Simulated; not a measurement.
Task: All-electron atom: Md+ in [Rn] 5f14 (not the ground configuration). All-electron calculation, scalar-relativistic Kohn-Sham, OLYP, spin-polarised, spherical densities, finite nucleus; Fermi nuclear charge, rms radius 5.89 fm (estimated from 0.836 A^(1/3) + 0.57 fm). Program: a radial shooting solver on a logarithmic mesh with Libxc functionals. Some entries of the table are withheld. Estimate them.

orbital,occ.,eigenvalue (eV),<1/r> (bohr^-1),r(max) (bohr)
1s,2,-146193.8,146.7,0.006777
2s,2,-28378.63,34.66,0.04155
2p,6,-22708.11,27.27,0.03660
3s,2,-7373.077,12.64,0.1184
3p,6,-5831.446,10.60,0.1237
3d,10,-4682.684,(1),0.1016
4s,2,-1974.997,5.545,0.2626
4p,6,-1473.218,(2),0.2854
4d,10,-1035.335,4.276,0.2878
4f,14,-595.0568,3.937,0.2455
5s,2,-454.6908,2.574,0.5328
5p,6,-293.1318,2.178,0.5978
5d,10,-142.5424,1.829,0.6657
6s,2,-63.6974,1.073,1.121
6p,6,-28.0268,0.8014,1.386
7s,0,-8.2719,0.3245,(3)
5f,14,-7.0490,(4),0.8068
7p,0,-4.6928,0.2307,(5)
6d,0,-4.3359,0.3357,2.783

Result: 
(1) 3d <1/r> (bohr^-1): 9.716
(2) 4p <1/r> (bohr^-1): 4.742
(3) 7s r(max) (bohr): 3.284
(4) 5f <1/r> (bohr^-1): 1.214
(5) 7p r(max) (bohr): 4.593

The run behind this took 0.5 s on one thread (processor not recorded).
